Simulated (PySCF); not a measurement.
Compound: CoH(CO)4, C4HCoO4 (singlet state).
Structure used (PBE0-D3(BJ)/def2-SVP), in Å, numbered top down from 1:
```xyz
10
C4HCoO4 angstrom
Co     0.022   -0.007    0.067
H      0.011    0.002    1.537
C      0.039   -0.015   -1.721
O      0.045   -0.023   -2.859
C      1.769   -0.004    0.390
O      2.875   -0.001    0.666
C     -0.873    1.500    0.349
O     -1.450    2.452    0.594
C     -0.870   -1.515    0.363
O     -1.445   -2.466    0.617
```

Theory: PBE0-D3(BJ)/def2-SVP geometry optimisation, gas phase in PySCF 2.14.0.

Question: Which atoms are bound to Co1, and at what distances?

Answer: 5 atoms: H2 1.470 Å, C7 1.776 Å, C9 1.776 Å, C5 1.777 Å, C3 1.789 Å. The nearest atom not counted as bound is O8, at 2.91 Å (others tie with it).

Question: List the angles at Co1.

Answer: 
| angle | degrees | distance of the outer atoms (Å) |
| --- | --- | --- |
| H2–Co1–C3 | 179.8 | 3.26 |
| C5–Co1–C9 | 117.7 | 3.04 |
| C5–Co1–C7 | 117.7 | 3.04 |
| C7–Co1–C9 | 116.2 | 3.02 |
| C3–Co1–C5 | 99.9 | 2.73 |
| C3–Co1–C9 | 99.7 | 2.72 |
| C3–Co1–C7 | 99.6 | 2.72 |
| H2–Co1–C9 | 80.5 | 2.11 |
| H2–Co1–C7 | 80.3 | 2.11 |
| H2–Co1–C5 | 80.0 | 2.10 |

Question: What is the shape at Co1?

Answer: Trigonal bipyramidal: τ5 = (β − α)/60° = 1.03 from the two widest angles, 179.8° and 117.7° (0 for a square pyramid, 1 for a trigonal bipyramid). The Co–C distances aren't all alike: 1.776 to 1.789 Å.

Question: What are the other bond lengths?

Answer: C3–O4 and 3 like bonds 1.139 Å. (A selection.)

Question: Give some angles away from the centre.

Answer: Co1–C3–O4 179.7°, Co1–C5–O6 176.4°, Co1–C7–O8 176.7°.

Charge 0, singlet. No PBE0-D3(BJ)/def2-SVP frequencies stand behind this structure, so it isn't proved a minimum.

Cost: the PBE0-D3(BJ)/def2-SVP geometry optimisation behind this (10 atoms in its input) needed 3.7 min (wall time) on one thread of Intel Xeon at 2.5 GHz, with a peak memory of 0.58 GiB. The host was shared with other jobs, which can slow a run.
